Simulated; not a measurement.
Ionisation ladder of neodymium, from Nd XXIII to Nd XLIV. Each ion is in the ground configuration listed by NIST, and IE = E(next ion) - E(this ion). Method: scalar-relativistic Kohn-Sham, PBE, spin-polarised, spherical densities, finite nucleus; open shells are filled with parallel spins first (spin-orbit coupling, left out, can overturn this in heavy ions); Fermi nuclear charge, rms radius 4.9123 fm; computed with a radial shooting solver on a logarithmic mesh with Libxc functionals.

species         configuration  E (hartree)  IE, Delta-SCF (eV)  <r> HOMO (bohr)  IE, NIST (eV)       kind  error (eV)
Nd XXIII             [Kr] 4d2   -9416.3535              676.10            0.600            678     theory        -1.9
Nd XXIV              [Kr] 4d1   -9391.5074              713.27            0.593            714     theory        -0.7
Nd XXV                   [Kr]   -9365.2954              869.20            0.575            859     theory       +10.2
Nd XXVI     [Ar] 3d10 4s2 4p5   -9333.3530              907.19            0.570            896     theory       +11.2
Nd XXVII    [Ar] 3d10 4s2 4p4   -9300.0144              944.90            0.565            939     theory        +5.9
Nd XXVIII   [Ar] 3d10 4s2 4p3   -9265.2899              994.27            0.560            978     theory       +16.3
Nd XXIX     [Ar] 3d10 4s2 4p2   -9228.7511              1033.7            0.556           1049     theory       -15.3
Nd XXX      [Ar] 3d10 4s2 4p1   -9190.7645              1072.7            0.552           1092     theory       -19.3
Nd XXXI         [Ar] 3d10 4s2   -9151.3427              1199.6            0.535           1191     theory        +8.6
Nd XXXII        [Ar] 3d10 4s1   -9107.2577              1244.5            0.532         1238.4  semi-emp.        +6.1
Nd XXXIII           [Ar] 3d10   -9061.5241              2142.9            0.234           2134     theory        +8.9
Nd XXXIV             [Ar] 3d9   -8982.7742              2236.7            0.232           2224     theory       +12.7
Nd XXXV              [Ar] 3d8   -8900.5786              2331.6            0.229           2321     theory       +10.6
Nd XXXVI             [Ar] 3d7   -8814.8956              2427.5            0.227           2425     theory        +2.5
Nd XXXVII            [Ar] 3d6   -8725.6878              2524.2            0.225           2525     theory        -0.8
Nd XXXVIII           [Ar] 3d5   -8632.9240              2650.6            0.222           2627     theory       +23.6
Nd XXXIX             [Ar] 3d4   -8535.5173              2752.4            0.220           2758     theory        -5.6
Nd XL                [Ar] 3d3   -8434.3688              2855.3            0.218           2861     theory        -5.7
Nd XLI               [Ar] 3d2   -8329.4390              2959.1            0.216           2974     theory       -14.9
Nd XLII              [Ar] 3d1   -8220.6929              3063.7            0.214           3078     theory       -14.3
Nd XLIII                 [Ar]   -8108.1023              3415.4            0.240           3371     theory       +44.4
Nd XLIV          [Ne] 3s2 3p5   -7982.5874              3507.7            0.238           3465     theory       +42.7

Reference values: NIST Atomic Spectra Database (exp. = measured, semi-emp. = semi-empirical, theory = theoretical value adopted there). The ionisation energy per charge of the ion left behind rises most, in proportion, at Nd XXXIII ([Ar] 3d10), from 38.890 to 64.936 eV. Open shells are spherical and high-spin; term and fine-structure splittings are not resolved. Spin-orbit splitting is averaged out at the scalar-relativistic level.

Time and hardware: 23 timed runs behind this needed 0.11 to 0.18 s of wall time each (median 0.14 s), on one thread (processor not recorded).
